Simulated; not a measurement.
Results of a calculation; reference values are marked as such.
Correlation energies from several functionals, in hartree. Species: Ra+ [Rn] 7s1; No [Rn] 5f14 7s2. Level of theory: non-relativistic Kohn-Sham, exchange-only LDA, spin-polarised, spherical densities, point nucleus (a radial shooting solver on a logarithmic mesh with Libxc functionals). Every spin shell is full or empty, so the densities are truly spherical. Functionals are evaluated on that one density, not self-consistently.

PW92: Ra+ -9.1453; No -10.970
PZ: Ra+ -9.1561; No -10.984
Wigner: Ra+ -4.6783; No -5.5265
Chachiyo: Ra+ -9.0489; No -10.859
PBE: Ra+ -5.4019; No -6.6105
PBEsol: Ra+ -6.0424; No -7.3586
P86: Ra+ -6.0752; No -7.4012
PW91: Ra+ -5.7939; No -7.0680
OP (B88): Ra+ -4.6414; No -5.5637
revTPSS: Ra+ -5.4424; No -6.6570
SCAN: Ra+ -5.4391; No -6.6880
B95: Ra+ -6.7343; No -8.2676
Tao-Mo: Ra+ -5.2839; No -6.4918

Cost: of two timed runs behind this, the shorter took 0.46 s of wall time and the longer 0.49 s, on one thread (processor not recorded).
